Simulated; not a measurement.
A set of 12 reactions (redistribution), with CCSD(T)/CBS values in kJ/mol:

```json
{"reaction": "`[OH][GeH]([F])[GeH3]` + `[SiH3]/N=C\\S` → `[SiH3]/N=[CH]\\[GeH3]` + `[OH][GeH]([F])[SH]`", "ΔE": "-15.0"}
{"reaction": "`[PH2][GaH2]` + `O=C(O)O[SiH3]` → `O=[C](O)[GaH2]` + `[SiH3]OP`", "ΔE": "67.6"}
{"reaction": "`C=C=N[SiH](F)F` + `F[SiH2][S][AlH2]` → `F[SiH2]S[SiH](F)F` + `C=C=[N][AlH2]`", "ΔE": "18.3"}
{"reaction": "`FB1C[SiH]1Br` + `C[S][AlH][Cl]` → `Br[SiH]1BC1` + `C[S][Al]([F])[Cl]`", "ΔE": "-70.6"}
{"reaction": "`O[SiH2][SiH2]O` + `F[SiH2][SiH2]F` → `O[SiH2][SiH2][SiH2]F` + `O[SiH2]F`", "ΔE": "-56.7"}
{"reaction": "`[NH2][Ti]([NH2])([NH2])[Cl]` + `BBCl` → `[NH2][Ti]([NH2])([Cl])[Cl]` + `BBN`", "ΔE": "-120.7"}
{"reaction": "`[CH3][GeH2][C]#CF` + `NC[SiH3]` → `[CH3][GeH2][CH2]N` + `FC#C[SiH3]`", "ΔE": "-8.4"}
{"reaction": "`N#[C][In]([F])[F]` + `[CH3][SnH2][N]=C=O` → `O=C=[N][In]([F])[F]` + `[CH3][SnH2][C]#N`", "ΔE": "-6.6"}
{"reaction": "`CB[S][GeH3]` + `CCO[SiH2]C` → `C[SiH2][O][GeH3]` + `CBSCC`", "ΔE": "-33.2"}
{"reaction": "`[F][Ti]([F])([F])[Cl]` + `[SH][Ti]([SH])([SH])[SH]` → `[F][Ti]([F])([SH])[Cl]` + `[F][Ti]([SH])([SH])[SH]`", "ΔE": "0.1"}
{"reaction": "`OC(F)(F)[SiH2]Cl` + `[OH][Al]([OH])[O][SiH3]` → `O[SiH2]C(O)(F)F` + `[OH][Al]([Cl])[O][SiH3]`", "ΔE": "-25.4"}
{"reaction": "`O[SiH](I)[SiH2]F` + `CB(O)O` → `OB(O)[SiH2]F` + `C[SiH](O)I`", "ΔE": "2.7"}
```

Calculated with an electronic-structure code (gas phase, PBE0-D4/def2-TZVP geometries, no zero-point term in ΔE). CCSD(T)/CBS adds triple-zeta CCSD(T) − MP2 to the extrapolated MP2 energy (def2 sets, frozen cores). This one scheme is used for every species. Double bonds are as drawn, so ΔE can hold a change between cis and trans. Functionals use def2-TZVPP. B3LYP here is the variant with VWN-RPA as its local correlation; programs differ in this. def2 core potentials past Kr. For Br, Ga, Ge, I, In, Sn, Ti outer-core shells are correlated without core-valence functions, which leaves a few kJ/mol of doubt a bond. Scalar relativity is left out up to krypton. Each species was taken in one conformer, which may not be the lowest.

Q: Give the mean, mean absolute and largest difference (level minus CCSD(T)/CBS, kJ/mol) for: r2SCAN-D4, B3LYP-D4, ωB97X-V, ωB97M-V, B2PLYP, r2SCAN, PBE0, B3LYP, HF/def2-TZVPP, SCS-MP2/def2-TZVPP, CCSD/def2-TZVPP, MP2/def2-QZVPP, MP2/CBS(def2), CCSD/CBS(def2). (Best estimate.)

A: the program gave:
```
             level  mean  mean absolute  largest
         r2SCAN-D4   2.1            5.3     16.0
          B3LYP-D4   1.3            4.7     11.1
           ωB97X-V   2.1            3.9     13.6
           ωB97M-V   0.9            3.3      9.4
            B2PLYP   0.4            2.9     -8.3
            r2SCAN   2.0            5.3     15.9
              PBE0   4.0            6.6     18.2
             B3LYP   1.1            5.2     12.8
     HF/def2-TZVPP   1.4            6.2     18.7
SCS-MP2/def2-TZVPP  -0.4            3.1      8.7
   CCSD/def2-TZVPP   1.0            2.5      6.3
    MP2/def2-QZVPP  -0.7            3.4     13.1
     MP2/CBS(def2)  -0.8            3.4     12.6
    CCSD/CBS(def2)   0.2            1.2     -3.1
```

The largest T1 diagnostic in the set is 0.029, for `[SH][Ti]([SH])([SH])[SH]` (customary mark 0.02).

CCSD(T)/CBS is a level of theory with its own doubt, and the functionals carry their triple-zeta basis error, so these figures describe this set and don't rank the functionals.

Wall times of runs on species here (5 to 15 atoms): PBE0-D4/def2-TZVPP single point (48 runs), 1.4 to 21 s each on 2 to 4 threads, plus one NVIDIA H100 GPU for 2 of the runs; r2SCAN-D4/def2-TZVPP single point (48 runs), 1.8 to 21 s each on 2 to 4 threads, plus one NVIDIA H100 GPU for 2 of the runs; B97M-V/def2-TZVPP single point (35 runs), 2.9 to 35 s each on 2 to 4 threads; wB97M-V/def2-TZVPP single point (48 runs), 4.5 to 39 s each on 2 to 4 threads, plus one NVIDIA H100 GPU for 2 of the runs; PBE0-D4/def2-TZVP relaxation (48 runs), 11 s to 4.9 min each on 2 to 4 threads, plus one NVIDIA H100 GPU for 6 of the runs; PBE0-D4/def2-TZVP vibrational analysis (34 runs), 32 s to 4.9 min each on 2 to 4 threads, plus one NVIDIA H100 GPU for one of the runs. They ran on various AMD EPYC, Arm Neoverse and Intel Xeon processors (where recorded). Some hosts and some GPUs were shared, so the times are rough. The program was a development build.
